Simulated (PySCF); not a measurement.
# `InChI=1S/C6H4BrF/c7-5-3-1-2-4-6(5)8/h1-4H`: shieldings with and without spin–orbit coupling

Atoms are numbered as in `[F:1][c:2]1[cH:3][cH:4][cH:5][cH:6][c:7]1[Br:8]`; H(Xn) means a hydrogen on atom n.

[PySCF integrals, density fitting: GIAO shieldings; PBE/pcJ-1 (dyall-v2z on Br), gas phase, finite nuclei, structure from PBE0-D3(BJ)/def2-SVP]

Isotropic shieldings, non-relativistic:
| atoms | σ (ppm) |
| --- | --- |
| Br8 | 2057 |
| F1 | 257.2 |
| C2 | 11.1 |
| C3 | 59.1 |
| C4 | 47.6 |
| C5 | 51.4 |
| C6 | 40.4 |
| C7 | 48.4 |
| H(C3) | 24.26 |
| H(C4) | 24.12 |
| H(C5) | 24.26 |
| H(C6) | 23.78 |

(1) Give the shieldings of the two-component calculation and the changes.

(2) How much does spin–orbit coupling lower the total energy, and what happens to the HOMO–LUMO gap?

Answers

(1) 
```tsv
atoms	place against the nearest atom past Zn	scalar change	spin change	σ, full (ppm)
Br8	itself	-16	+319	2360
F1	3 bonds away	0.0	+3.9	261.1
C2	2 bonds away	0.0	+1.9	12.9
C3	3 bonds away	0.0	+1.4	60.5
C4	4 bonds away	+0.1	+1.1	48.8
C5	3 bonds away	0.0	+0.8	52.2
C6	2 bonds away	+0.2	+0.6	41.2
C7	bonded	-1.8	+16.1	62.7
H(C3)	4 bonds away	0.00	+0.02	24.28
H(C4)	5 bonds away	0.00	-0.04	24.09
H(C5)	4 bonds away	0.00	+0.07	24.33
H(C6)	3 bonds away	0.00	-0.15	23.63
```

Scalar change: spin-free X2C less non-relativistic. Spin change: spin–orbit X2C less spin-free X2C; at a heavy nucleus it also holds the spin-dependent field terms, which shield all compounds of the element alike (a few ppm at F already). Among H and C the largest spin change is at C7 (bonded): shielded by 16.1 ppm, so its chemical shift falls against a spin-free estimate.

(2) With screened-nuclear spin–orbit coupling the energy falls by 2.1 eV, nearly all of it in the cores of the heavy atoms; the gap goes from 4.39 to 4.38 eV.

Cost: 3 timed runs behind this (PBE/pcJ-1 Br:dyall-v2z NMR shielding; inputs of 12 atoms) took 29 s to 2 min of wall time each, on one thread of Arm Neoverse V2. The hosts were shared, so the times are rough.
